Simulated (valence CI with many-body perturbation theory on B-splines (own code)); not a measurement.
# E1 line list for Cn81+

Level of theory: configuration interaction combined with many-body perturbation theory (CI+MBPT): three valence electrons over a frozen Dirac-Fock core [Ar] 3d10, radial functions for each j: 11 s, 11 p, 9 d, 7 f, 5 g, 2 h, 1 i, with the one-electron correlation potential Σ1, the two-electron term Σ2, the three-electron term Σ3, Breit, model QED; selected CI, second order for the rest (own B-spline code, finite nucleus).

The last digits are not significant, and no measured levels were compared; by estimate large intervals hold to a few tenths of a per cent, small ones and those within an open d or f shell to about a per cent. The start configuration was taken from a lighter ion of the sequence.

Lines 151 to 200 of 269 in falling wavelength, among levels below 2837.0 eV, chosen from the strongest by gf and those to the six lowest levels. Wavelengths and rates use the calculated energies. Electric multipoles are in the length gauge, E1 and E2 with the static RPA response of the core. Weak lines are less certain than strong ones. Lines between different terms over intervals too small for the method are left out, as are lines whose strength nearly cancels. The highest levels of a list are the least certain.

Levels are named by their leading jj configuration (3d3/2^4 stands for four electrons in 3d with j = 3/2), which in mixed levels can hold well under half, so a name can repeat and another be missing. Letters in brackets count levels of one name in rising energy.

```csv
λ vac (Å),Upper,Lower,A (s⁻¹),log gf,Branch %
10.54,(4p1/2 4p3/2 4d3/2) J=3/2 [b],(4s 4p1/2 4d3/2) J=3/2 [b],5.90e+12,-0.41,9.7
10.53,(4p1/2 4p3/2 4d3/2) J=5/2 [b],(4s 4p1/2 4d3/2) J=3/2 [b],2.45e+13,0.39,43.1
10.53,(4p1/2 4p3/2 4d5/2) J=5/2 [b],(4s 4p1/2 4d5/2) J=3/2,8.36e+12,-0.08,32.8
10.52,(4s 4p3/2 4d3/2) J=3/2 [b],(4s^2 4d3/2) J=3/2,2.39e+13,0.20,36.2
10.51,(4p1/2 4p3/2^2) J=1/2,(4s 4p1/2 4p3/2) J=1/2,8.91e+12,-0.53,23.0
10.50,(4p1/2 4p3/2 4d5/2) J=7/2 [b],(4s 4p1/2 4d5/2) J=5/2 [b],6.74e+12,-0.05,34.2
10.50,(4p1/2 4p3/2 4d3/2) J=3/2 [b],(4s 4p1/2 4d3/2) J=1/2,8.44e+12,-0.25,13.9
10.50,(4p1/2 4p3/2 4d3/2) J=7/2,(4s 4p1/2 4d3/2) J=5/2,2.51e+13,0.52,98.6
10.48,(4p1/2 4p3/2^2) J=1/2,(4s 4p1/2 4p3/2) J=3/2 [b],2.79e+13,-0.04,72.0
10.48,(4p1/2^2 4p3/2) J=3/2,(4s 4p1/2^2) J=1/2,1.39e+13,-0.04,97.9
10.47,(4p1/2 4p3/2 4d3/2) J=1/2 [b],(4s 4p1/2 4d3/2) J=1/2,1.46e+13,-0.32,27.4
10.47,(4s 4p1/2 4p3/2) J=3/2 [b],(4s^2 4p1/2) J=1/2,2.07e+13,0.13,99.6
10.47,(4s 4p3/2 4d3/2) J=5/2 [b],(4s^2 4d3/2) J=3/2,4.84e+13,0.68,65.2
10.46,(4p1/2 4p3/2^2) J=3/2,(4s 4p1/2 4p3/2) J=5/2,3.18e+12,-0.68,6.7
10.46,(4p1/2 4p3/2 4d3/2) J=5/2 [a],(4s 4p1/2 4d3/2) J=3/2 [a],9.98e+12,-0.01,52.4
10.45,(4p1/2 4p3/2 4d5/2) J=3/2,(4s 4p1/2 4d5/2) J=5/2 [a],6.70e+12,-0.36,29.2
10.45,(4s 4p3/2^2) J=1/2,(4s^2 4p3/2) J=3/2,2.55e+13,-0.08,99.8
10.44,(4p1/2 4p3/2^2) J=5/2,(4s 4p1/2 4p3/2) J=5/2,1.49e+13,0.16,45.4
10.44,(4s 4p1/2 4p3/2) J=1/2,(4s^2 4p1/2) J=1/2,3.55e+13,0.06,99.8
10.44,(4s 4p3/2 4d3/2) J=1/2 [b],(4s^2 4d3/2) J=3/2,3.90e+13,0.11,51.5
10.44,(4p1/2 4p3/2 4d5/2) J=5/2 [a],(4s 4p1/2 4d5/2) J=5/2 [a],1.80e+12,-0.75,8.3
10.43,(4s 4p3/2 4d5/2) J=3/2 [b],(4s^2 4d5/2) J=5/2,3.13e+13,0.31,92.6
10.42,(4p1/2 4p3/2 4d3/2) J=3/2 [a],(4s 4p1/2 4d3/2) J=3/2 [a],1.70e+13,0.04,65.5
10.42,(4p1/2 4p3/2 4d5/2) J=5/2 [b],(4s 4p1/2 4d5/2) J=7/2,8.57e+11,-1.08,3.4
10.42,(4p1/2 4p3/2 4d3/2) J=1/2 [a],(4s 4p1/2 4d3/2) J=3/2 [a],2.55e+13,-0.08,96.9
10.41,(4p1/2 4p3/2 4d5/2) J=7/2 [b],(4s 4p1/2 4d5/2) J=7/2,8.87e+12,0.06,45.1
10.40,(4s 4p3/2^2) J=3/2,(4s^2 4p3/2) J=3/2,5.26e+13,0.53,99.9
10.38,(4s 4p3/2 4d5/2) J=5/2 [b],(4s^2 4d5/2) J=5/2,2.94e+13,0.45,87.0
10.32,(4p1/2 4p3/2^2) J=3/2,(4s 4p1/2 4p3/2) J=3/2 [a],2.34e+13,0.17,49.2
10.30,(4p1/2 4p3/2 4d5/2) J=5/2 [b],(4s 4p1/2 4d5/2) J=5/2 [a],1.22e+13,0.07,47.7
10.30,(4p1/2 4p3/2^2) J=5/2,(4s 4p1/2 4p3/2) J=3/2 [a],1.09e+11,-1.98,0.3
10.28,(4p1/2 4p3/2 4d3/2) J=5/2 [b],(4s 4p1/2 4d3/2) J=5/2,1.60e+12,-0.82,2.8
10.18,(4p1/2 4p3/2^2) J=1/2,(4s 4p1/2 4p3/2) J=3/2 [a],1.80e+12,-1.25,4.6
10.15,(4p1/2 4p3/2 4d3/2) J=5/2 [b],(4s 4p1/2 4d3/2) J=3/2 [a],2.81e+12,-0.59,4.9
10.07,(4s 4p1/2 4d3/2) J=3/2 [a],(4s 4p1/2^2) J=1/2,1.37e+12,-1.08,92.9
10.02,(4p1/2 4p3/2 4d3/2) J=3/2 [a],(4p1/2^2 4p3/2) J=3/2,2.61e+12,-0.80,10.1
10.02,(4s 4p3/2 4d3/2) J=3/2 [a],(4s 4p1/2 4p3/2) J=3/2 [b],1.00e+11,-2.22,0.3
10.01,(4s 4p3/2 4d3/2) J=1/2 [a],(4s 4p1/2 4p3/2) J=3/2 [b],1.65e+12,-1.30,5.5
10.01,(4s 4p3/2 4d3/2) J=5/2 [a],(4s 4p1/2 4p3/2) J=3/2 [b],1.25e+12,-0.95,3.1
9.983,(4s 4d3/2^2) J=3/2,(4s 4p1/2 4d3/2) J=3/2 [b],1.67e+12,-1.00,2.5
9.942,(4s 4d3/2^2) J=3/2,(4s 4p1/2 4d3/2) J=1/2,2.98e+13,0.25,45.0
9.884,(4s 4d3/2^2) J=5/2,(4s 4p1/2 4d3/2) J=3/2 [b],4.22e+13,0.57,55.5
9.864,(4s 4p3/2 4d3/2) J=3/2 [a],(4s 4p1/2 4p3/2) J=5/2,5.24e+12,-0.51,15.5
9.852,(4s 4p3/2 4d3/2) J=5/2 [a],(4s 4p1/2 4p3/2) J=5/2,2.39e+13,0.32,60.0
9.806,(4s 4p3/2 4d3/2) J=3/2 [b],(4s 4p1/2 4p3/2) J=1/2,1.95e+13,0.05,29.7
9.798,(4s 4p3/2 4d3/2) J=7/2,(4s 4p1/2 4p3/2) J=5/2,3.00e+13,0.54,99.3
9.790,(4s 4d3/2^2) J=1/2,(4s 4p1/2 4d3/2) J=3/2 [b],4.36e+13,0.10,60.6
9.782,(4p1/2 4p3/2 4d3/2) J=3/2 [b],(4p1/2^2 4p3/2) J=3/2,4.58e+13,0.42,75.1
9.782,(4s 4p3/2 4d3/2) J=3/2 [b],(4s 4p1/2 4p3/2) J=3/2 [b],2.18e+13,0.10,33.1
9.771,(4p1/2 4p3/2 4d3/2) J=5/2 [b],(4p1/2^2 4p3/2) J=3/2,2.74e+13,0.37,48.2
```

(1) How does gf follow from A for the line at 9.983 Å?

Answers

(1) gf = 1.4992 × (2J+1)_upper × A / σ², with σ = 10016774 cm⁻¹ and 2J+1 = 4: gf = 0.100.

Cost: the calculation behind this needed 3.1 min on one thread of Intel Xeon Platinum 8488C (Sapphire Rapids). The host was shared, so the time is rough.
